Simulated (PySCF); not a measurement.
NICS in rings of unrelated molecules.

NICS = −σ at a ghost point: NICS(0) at the centroid of the ring atoms, NICS(1) 1 Å to either side along the normal of their mean plane, zz for the tensor component along that normal. Level: GIAO PBE0/pcSseg-1 (PySCF, non-relativistic, gas phase) on the GFN2-xTB geometries, one conformer each. Atom numbers follow the mapped SMILES.

Problem. Order these rings by mean NICS(1)zz, lowest (most negative) first (ppm).
A. ring C2–C3–O4–C5–Si8 in `[O:1]=[C:2]1[CH2:3][O:4][C@H:5]([CH2:6][OH:7])[SiH2:8]1`
B. ring C4–C5–N6–C8–N9 in `[CH3:1][CH:2]([CH3:3])[c:4]1[cH:5][n:6]([CH3:7])[cH:8][n:9]1`
C. ring C5–C6–C7 in `[CH3:1][CH2:2][CH2:3][CH2:4][CH:5]1[CH:6]=[CH:7]1`
D. ring C4–C6–C7 in `[CH2:1]=[CH:2][CH2:3][C:4]1([CH3:5])[CH2:6][CH2:7]1`
E. ring C2–C3–C4–C5–C6–C10 in `[F:1][c:2]1[cH:3][cH:4][cH:5][c:6]2[cH:7][s:8][cH:9][c:10]12`
F. ring C3–C5–C6–C7 in `[CH2:1]=[CH:2][C:3]1([CH3:4])[CH2:5][CH2:6][CH2:7]1`
G. ring P3–N4–C6–C7–N8 in `[CH3:1][SiH2:2][P:3]1[N:4]([CH3:5])[CH:6]=[CH:7][N:8]1[CH3:9]`

Solution. B (-28.0), D (-21.9), E (-20.6), C (-15.2), G (-3.9), A (-2.2), F (3.7).

```
                SMILES                                                             ring  NICS(0)  NICS(1)  NICS(1)zz  HOMA  rms pucker (Å)  ring atoms with four or more neighbours
       CC(C)c1cn(C)cn1              5-membered ring with 2 N; formal bonds all aromatic    -12.3    -10.7      -28.0  0.91            0.00                                        0
          C=CCC1(C)CC1                   3-membered carbocycle; formal bonds all single    -44.5     -8.3      -21.9     –            0.00                                        3
        Fc1cccc2cscc12                 6-membered carbocycle; formal bonds all aromatic     -7.5     -9.1      -20.6  0.70            0.00                                        0
            CCCCC1C=C1           3-membered carbocycle; formal bonds 1 double, 2 single    -28.6     -6.9      -15.2     –            0.00                                        1
   C[SiH2]P1N(C)C=CN1C  5-membered ring with 2 N and P; formal bonds 1 double, 4 single     -5.9     -2.2       -3.9     –            0.05                                        0
O=C1CO[C@H](CO)[SiH2]1           5-membered ring with O and Si; formal bonds all single      1.5     -1.6       -2.2     –            0.18                                        3
          C=CC1(C)CCC1                   4-membered carbocycle; formal bonds all single     -1.3     -0.3        3.7     –            0.07                                        4
```

NICS(0) gives another order. The isotropic NICS(1) gives another order. HOMA uses Krygowski's 1993 parameters; it is left out where a ring has a four-coordinate atom, a triple bond, no multiple bond or a kind of bond without parameters. NICS(1) and NICS(1)zz are means over the two faces.

Cost: 7 timed runs behind this (PBE0/pcSseg-1 NMR shielding; inputs of 15 to 22 atoms) took 18 s to 2.5 min of wall time each (median 29 s), on one thread of various Arm Neoverse and Intel Xeon processors (where recorded). Some machines were shared with other jobs, which can slow a run.
